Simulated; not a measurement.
The bromine ion Br+, 34 electrons, occupied as [Ar] 3d10 4s2 4p4. Calculated with a radial shooting solver on a logarithmic mesh with Libxc functionals: scalar-relativistic Kohn-Sham, exchange-only PBE, spin-polarised, spherical densities, finite nucleus; open shells are filled with parallel spins first; Fermi nuclear charge, rms radius 4.1629 fm.

Unscreened Slater integrals over Kohn-Sham orbitals (cm^-1). They are taken over the spin-up orbitals.

integral    value
F0(4p,4p)  100920
F2(4p,4p)   52612
F0(4p,4s)  109490
G1(4p,4s)   72263
F0(4p,3d)  131990
F2(4p,3d)   26665
G1(4p,3d)  8967.0
G3(4p,3d)  8193.1
F0(4s,4s)  120930
F0(4s,3d)  154450
G2(4s,3d)   13281
F0(3d,3d)  340930
F2(3d,3d)  162720
F4(3d,3d)  102260

Derived for the open shells (J is the average intra-shell exchange parameter used in DFT+U). 4p: J = F2/5 = 10520 cm^-1; in LS coupling 1D lies 6 F2/25 = 12630 cm^-1 above 3P.

The calculation behind this needed 0.23 s (wall time) on one thread (processor not recorded).
